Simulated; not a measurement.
Pa V, 87 electrons, occupied as [Hg] 5f1 6p4 6d2 (not the ground configuration). Calculated with a radial shooting solver on a logarithmic mesh with Libxc functionals: scalar-relativistic Kohn-Sham, HCTH/407, spin-polarised, spherical densities, finite nucleus; open shells are filled with parallel spins first (spin-orbit coupling, left out, can overturn this in heavy ions); Fermi nuclear charge, rms radius 5.6995 fm.

Normalised radial functions P(r) = r R(r), r in bohr:

```
   r/bohr * 5d down, o 6s up, + 6d up (the largest magnitude, 1.23, reaches the edge; | marks zero, & curves that meet)
0.0005527                             &o
0.0006435                             &o
0.0007491                             &o
0.0008721                             &o
 0.001015                             &o
 0.001182                             & o
 0.001365                             & o
 0.001589                             & o
  0.00185                             & o
 0.002154                             & o
 0.002507                             & o
 0.002919                             &  o
 0.003398                             &  o
 0.003956                             &  o
 0.004605                             &  o
 0.005361                             &  o
 0.006191                             &  o
 0.007208                             &  o
 0.008391                             & o
 0.009768                             & o
  0.01137                             & o
  0.01324                             &o
  0.01541                             &*
  0.01794                            o+*
  0.02089                           o |&
  0.02432                          o  |+*
  0.02831                         o   |+ *
  0.03269                         o   |+ *
  0.03806                         o   | + *
  0.04431                         o   | +   *
  0.05158                          o  |  +   *
  0.06005                            o|  +     *
   0.0699                             |o  +     *
  0.08138                             |   &     *
  0.09474                             |   +o    *
   0.1103                             |  +  o  *
   0.1284                             | +  o*
   0.1483                             |+*o
   0.1726                          * &|
    0.201                    *   o +  |
    0.234                *    o  +    |
   0.2724              *      o +     |
   0.3171               *        &    |
   0.3691                    *     +  |o
   0.4297                            *|+     o
   0.5003                             |   +    * o
   0.5824                             |      +    o     *
    0.678                             |       o+              *
    0.783                             |o      +                  *
   0.9115                     o       |    +                    *
    1.061             o               |+                    *
    1.235        o               +    |               *
    1.438       o          +          |          *
    1.674          o   +              |     *
    1.949            +  o             |  *
    2.269            +       o        |*
    2.642               +        o    |*
    3.075                  +        o *
    3.552                      +     o*
    4.135                         +   &
    4.813                           + &
    5.603                            +&
    6.523                             &
    7.594                             &
```

5d down: eigenvalue -136.44 eV, 2 radial nodes at r = 0.158, 0.434 bohr, <r> = 0.894 bohr, 90 % of the charge inside 1.30 bohr. 6s up: eigenvalue -87.083 eV, 5 radial nodes at r = 0.0157, 0.0644, 0.165, 0.365, 0.794 bohr, <r> = 1.47 bohr, 90 % of the charge inside 2.06 bohr. 6d up: eigenvalue -35.893 eV, 3 radial nodes at r = 0.157, 0.420, 1.08 bohr, <r> = 2.25 bohr, 90 % of the charge inside 3.22 bohr.

Time and hardware: the run behind this took 0.36 s of wall time on one thread (processor not recorded).
